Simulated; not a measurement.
The numbers below are computed, except where a source is named.
Species: neutral roentgenium. Configuration: [Rn] 5f14 6d10 7s1 (a chosen configuration; the ground configuration is not known). Level of theory: Dirac Kohn-Sham, PBEsol, spin-unpolarised, spherical densities, point nucleus (a radial shooting solver on a logarithmic mesh with Libxc functionals).

Normalised radial functions P(r) = r R(r) (large component), r in bohr:

```
   r/bohr * 6p1/2 (the largest magnitude, 1.1, reaches the edge; | marks zero)
 0.000616                             |*
0.0009797                             |*
 0.001571                             |*
 0.002498                             | *
 0.004005                             |  *
  0.00637                             |   *
  0.01021                             |     *
  0.01624                             |     *
  0.02604                             |   *
  0.04141                           * |
  0.06639                     *       |
   0.1056                           * |
   0.1693                             |           *
   0.2692                          *  |
   0.4316              *              |
   0.6865                             |                 *
    1.101                             |                          *
     1.75                             |        *
    2.806                             |*
    4.463                             *
    7.155                             *
```

6p1/2: eigenvalue -88.416 eV, 4 radial nodes at r = 0.0363, 0.111, 0.255, 0.550 bohr, <r> = 1.02 bohr, 90 % of the charge inside 1.45 bohr.

Cost: the calculation behind this took 0.26 s of wall time on one thread (processor not recorded).
